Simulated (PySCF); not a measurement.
One of the candidates below gave these computed data.

All candidates are C4H13FOSi3.

| technique | computed result |
| --- | --- |
| Dipole | 2.45 D [PBE0/pcSseg-1] |
| Rotational structure | rotational constants A, B, C: 1.655, 0.534, 0.511 GHz [GFN2-xTB] |
| NMR, other nuclei | isotropic shieldings of nuclei other than C and H, by class: 283 (1 O), 402 (1 F), 334 (1 Si), 349 (1 Si), 428 (1 Si) ppm [GIAO PBE0/pcSseg-1] |
| 13C NMR | chemical shifts (computed TMS as zero) by class: 90.9 (1 C), 29.8 (1 C), 11.4 (1 C), -5.5 (1 C) ppm [GIAO PBE0/pcSseg-1] |
| 1H NMR | chemical shifts (computed TMS as zero) by class: 5.42 (1 H), 5.20 (1 H), 5.18 (1 H), 5.00 (1 H), 4.61 (1 H), 4.01 (3 H), 1.98 (1 H), 0.85 (1 H), 0.41 (1 H), 0.40 (1 H), -0.35 (1 H) ppm [GIAO PBE0/pcSseg-1] |

Electronic properties: PySCF, gas phase, density fitting. Levels stand in brackets. One conformer (not necessarily the lowest) at the GFN2-xTB geometry, without solvent, vibrations or thermal averaging. Each NMR value is the plain mean over a class of atoms that symmetry, rotation or inversion makes alike.

Task: Which candidate is it?
A. `CO[SiH2]/C(=C\F)[SiH2][SiH2]C`
B. `FC[C@@H]1C[Si@H](C[SiH3])O[SiH2]1`
C. `C[SiH2]CO/C([SiH3])=C\[SiH2]F`

Result: B. It is `FC[C@@H]1C[Si@H](C[SiH3])O[SiH2]1`. Numbering: `[F:1][CH2:2][C@@H:3]1[CH2:4][Si@H:5]([CH2:6][SiH3:7])[O:8][SiH2:9]1`. Its formula, C4H13FOSi3, gives 1 degree of unsaturation: 1 ring and 0 π bonds in the structure found. 4 carbons fall into 4 classes; from least to most shielded: sp3 C–F carbon [C2] (90.9 ppm), ring sp3 carbon bound to silicon [C3] (29.8 ppm), ring sp3 carbon bound to silicon [C4] (11.4 ppm), chain sp3 carbon bound to silicon [C6] (-5.5 ppm). Hydrogen classes from least to most shielded: 1 H on an oxygen-bound silicon, Si5 (5.42 ppm), 1 H on an oxygen-bound silicon, Si9 (5.20 ppm), 1 H on an sp3 C–F carbon, C2 (5.18 ppm), 1 H on an oxygen-bound silicon, Si9 (5.00 ppm), 1 H on an sp3 C–F carbon, C2 (4.61 ppm), 3 H on an SiH3 silicon, Si7 (4.01 ppm), 1 H on an sp3 carbon bound to silicon, C3 (1.98 ppm), 1 H on an sp3 carbon bound to silicon, C4 (0.85 ppm), 1 H on an sp3 carbon bound to silicon, C4 (0.41 ppm), 1 H on an sp3 carbon bound to silicon, C6 (0.40 ppm), 1 H on an sp3 carbon bound to silicon, C6 (-0.35 ppm). The other shieldings belong to: 283 ppm, siloxane oxygen [O8]; 402 ppm, alkyl fluorine [F1]; 334 ppm, oxygen-bound silicon [Si5]; 349 ppm, oxygen-bound silicon [Si9]; 428 ppm, SiH3 silicon [Si7]. The optimised geometry has point group C1 and is an asymmetric top.

The others, at the same levels:
- `C[SiH2]CO/C([SiH3])=C\[SiH2]F` fails: its computed 13C shifts are 183.6 (1 C), 105.9 (1 C), 55.4 (1 C), -8.6 (1 C) ppm, 1H shifts are 5.78 (2 H), 5.15 (1 H), 4.29 (2 H), 4.11 (3 H), 3.47 (2 H), 0.33 (3 H) ppm and rotational constant A is 1.042 GHz (against 1.655 GHz).
- `CO[SiH2]/C(=C\F)[SiH2][SiH2]C` fails: its computed 13C shifts are 169.5 (1 C), 107.6 (1 C), 53.7 (1 C), -9.7 (1 C) ppm, 1H shifts are 7.20 (1 H), 5.13 (2 H), 4.25 (2 H), 3.98 (2 H), 3.75 (3 H), 0.33 (3 H) ppm and rotational constant A is 1.147 GHz (against 1.655 GHz).

Each candidate is one conformer, not necessarily the lowest. The conformers computed, where there is a choice (atom-mapped SMILES and torsion angles):
- `[CH3:1][SiH2:2][CH2:3][O:4]/[C:5]([SiH3:6])=[CH:7]\[SiH2:8][F:9]`: C1–Si2–C3–O4 -59°, Si2–C3–O4–C5 177°, C3–O4–C5–Si6 180°, C5–C7–Si8–F9 178°
- `[CH3:1][O:2][SiH2:3]/[C:4](=[CH:5]\[F:6])[SiH2:7][SiH2:8][CH3:9]`: C1–O2–Si3–C4 -61°, O2–Si3–C4–C5 75°, Si3–C4–Si7–Si8 63°, C4–Si7–Si8–C9 17°

The conformers of `FC[C@@H]1C[Si@H](C[SiH3])O[SiH2]1` aren't listed.

Timing: 3 timed runs behind this (PBE0/pcSseg-1 NMR shielding; inputs of 22 atoms) took 58 to 76 s of wall time each, on one thread of Arm Neoverse V1 (where recorded). Some hosts were shared with other jobs.
